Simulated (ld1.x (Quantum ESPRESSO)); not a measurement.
**indium (In): PAW pseudisation with PBEsol, scalar-relativistic reference atom.**

ld1.x (Quantum ESPRESSO) 7.5 was run on this input:

```
&input
   title='In', zed=49., rel=1, dft='PBESOL', iswitch=3,
   config='[Kr] 4d10 5s1.5 5p1.5',
   nld=3, rlderiv=2.00, eminld=-8.0, emaxld=5.0, deld=0.04
 /
 &inputp
   pseudotype=3, lpaw=.true., tm=.true., lloc=-2, rcloc=1.60,
   nlcc=.true., new_core_ps=.true.,
   which_augfun='PSQ', rmatch_augfun_nc=.true.,
   file_pseudopw='In.UPF', file_wfcaegen='ae.wfc', file_wfcncgen='nc.wfc', file_beta='beta', file_chi='chi', file_wfcusgen='us.wfc'
 /
6
5S  1  0   1.50   0.00  1.70  1.85  0.0
5S  1  0   0.00   3.85  1.70  1.85  0.0
4P  2  1   6.00   0.00  1.20  1.35  0.0
5P  3  1   1.50   0.00  1.20  1.35  0.0
4D  3  2  10.00   0.00  1.35  1.65  0.0
4D  3  2   0.00   0.65  1.35  1.65  0.0
 &test
   configts(1)='4p6 4d10 5s1.5 5p1.5'
 /
```

Command:

```bash
ld1.x < In.in > In.out
```

The program printed (shortened: banner, matrices, multipoles, cross overlaps and the repeated all-electron block are left out):

```
[... start of the log left out ...]

       r > 0.57 : true rho core
      Core charge pseudized with two Bessel functions
      Integrated core pseudo-charge :  17.44
      Wfc-us  5S rcutus= 1.837  Estimated cut-off energy=    35.72 Ry
      Wfc-us  5S rcutus= 1.837  Estimated cut-off energy=    19.05 Ry
      Wfc-us  4P rcutus= 1.361  Estimated cut-off energy=    45.57 Ry
      Wfc-us  5P rcutus= 1.361  Estimated cut-off energy=    82.20 Ry
      Wfc-us  4D rcutus= 1.662  Estimated cut-off energy=    42.79 Ry
      Wfc-us  4D rcutus= 1.662  Estimated cut-off energy=    69.96 Ry

     Required augmentation: PSQ   radius:    1.850000

     Q pseudized with Bessel functions
     Expected ecutrho=     283.3937 due to l1=  1   l2=  2

     Estimated PAW energy = -572.974814 Ryd

     ------------------- End of pseudopotential generation -------------------

     Computing logarithmic derivative in   1.99262

       Warning: n=1, l=0 expected 0 nodes, found 1
       Setting wfc to zero for this iteration
       (This warning will only be printed once per wavefunction)

       Zero norm: self consistency problem; state:  3 (l=  0, j=0.0)

 %%%%%%%%%%%%%%%%%%%%%%%%%%%%%%%%%%%%%%%%%%%%%%%%%%%%%%%%%%%%%%%%%%%%%%%%%%%%%%
     Error in routine new_paw_hamiltonian (1):
     negative rho
 %%%%%%%%%%%%%%%%%%%%%%%%%%%%%%%%%%%%%%%%%%%%%%%%%%%%%%%%%%%%%%%%%%%%%%%%%%%%%%

     stopping ...
```

The run stopped because the pseudo-density turned negative during the self-consistent test, most likely because a state had been found with a wrong node count and its wave set to zero before.

The run took about 1 s on one core of a shared server CPU.
